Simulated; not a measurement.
Values are calculated unless marked as measured or tabulated.
Species: Np4+. Configuration: [Hg] 5f3 6p5.75 6f0.25 (fractional occupations, a model configuration). Level of theory: scalar-relativistic Kohn-Sham, BLYP, spin-polarised, spherical densities, point nucleus; open shells are filled with parallel spins first (spin-orbit coupling, left out, can overturn this in heavy ions) (a radial shooting solver on a logarithmic mesh with Libxc functionals).

Normalised radial functions P(r) = r R(r), r in bohr:

| r | 6s down | 5f up |
|---|---|---|
| 0.001934 | 0.1031 | 0.0000 |
| 0.002663 | 0.1188 | 0.0000 |
| 0.003667 | 0.1314 | 0.0000 |
| 0.00505 | 0.1362 | 0.0000 |
| 0.006955 | 0.1268 | 0.0000 |
| 0.009578 | 0.0949 | 0.0001 |
| 0.01319 | 0.0339 | 0.0004 |
| 0.01816 | -0.0545 | 0.0011 |
| 0.02501 | -0.1498 | 0.0034 |
| 0.03445 | -0.2033 | 0.0097 |
| 0.04744 | -0.1497 | 0.0261 |
| 0.06533 | 0.0356 | 0.0641 |
| 0.08925 | 0.2425 | 0.1381 |
| 0.1229 | 0.2480 | 0.2617 |
| 0.1693 | -0.0743 | 0.4068 |
| 0.2331 | -0.3895 | 0.4781 |
| 0.321 | -0.1645 | 0.3418 |
| 0.4421 | 0.4311 | -0.0509 |
| 0.6088 | 0.4856 | -0.5566 |
| 0.8383 | -0.2803 | -0.9040 |
| 1.155 | -0.9671 | -0.9257 |
| 1.59 | -0.8964 | -0.6893 |
| 2.189 | -0.4192 | -0.3766 |
| 3.015 | -0.0992 | -0.1424 |
| 4.152 | -0.0102 | -0.0325 |
| 5.718 | -0.0003 | -0.0036 |
| 7.875 | 0.0000 | -0.0001 |
| 10.84 | 0.0000 | 0.0000 |

6s down: eigenvalue -87.178 eV, 5 radial nodes at r = 0.0151, 0.0621, 0.160, 0.351, 0.760 bohr, <r> = 1.41 bohr, 90 % of the charge inside 1.99 bohr. 5f up: eigenvalue -43.606 eV, 1 radial node at r = 0.427 bohr, <r> = 1.26 bohr, 90 % of the charge inside 1.97 bohr.

Time and hardware: the calculation behind this took 0.52 s of wall time on one thread (processor not recorded).
